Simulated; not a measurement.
F2.25+, configuration [He] 2s2 2p(up 1.75, down 1) (fractional occupations, a model configuration). Method: non-relativistic Kohn-Sham, PBE, spin-polarised, spherical densities, point nucleus; computed with a radial shooting solver on a logarithmic mesh with Libxc functionals.

X-ray form factor f0, the Fourier transform of the density (f0(0) = 6.75):

| sin(theta)/lambda (1/angstrom) | f0 (electrons) |
|---|---|
| 0.05 | 6.664 |
| 0.1 | 6.418 |
| 0.15 | 6.040 |
| 0.2 | 5.570 |
| 0.25 | 5.054 |
| 0.3 | 4.530 |
| 0.4 | 3.573 |
| 0.5 | 2.829 |
| 0.6 | 2.307 |
| 0.8 | 1.738 |
| 1 | 1.483 |
| 1.25 | 1.292 |
| 1.5 | 1.126 |
| 2 | 0.816 |

Cost: the calculation behind this took 0.09 s (wall time) on one thread (processor not recorded).
